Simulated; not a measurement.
The dubnium ion Db2+, configuration [Rn] 5f14 6d2 7s1. All-electron calculation, scalar-relativistic Kohn-Sham, TASK exchange with Perdew-Wang LDA correlation, spin-polarised, spherical densities, finite nucleus; open shells are filled with parallel spins first (spin-orbit coupling, left out, can overturn this in heavy ions); meta-GGA in the generalised Kohn-Sham scheme; Fermi nuclear charge, rms radius 5.96 fm (estimated from 0.836 A^(1/3) + 0.57 fm). Program: a radial shooting solver on a logarithmic mesh with Libxc functionals.

Normalised radial functions P(r) = r R(r), r in bohr:

r,5f up
0.002002,0.0000
0.002757,0.0000
0.003796,0.0000
0.005228,0.0000
0.007199,0.0001
0.009914,0.0003
0.01365,0.0011
0.0188,0.0032
0.02569,0.0090
0.03537,0.0248
0.04871,0.0633
0.06709,0.1458
0.09239,0.2933
0.1272,0.4904
0.1752,0.6312
0.2413,0.5206
0.3296,0.0490
0.4539,-0.6391
0.6251,-1.1071
0.8609,-1.0902
1.186,-0.7525
1.633,-0.3886
2.248,-0.1509
3.096,-0.0422
4.23,-0.0079
5.825,-0.0006
8.022,0.0000
11.05,0.0000

5f up: eigenvalue -41.806 eV, 1 radial node at r = 0.338 bohr, <r> = 0.899 bohr, 90 % of the charge inside 1.40 bohr.

Empty levels of this run are not shown, since the potential may be unsettled where no density lies.

The calculation behind this took 0.49 s of wall time on one thread (processor not recorded).
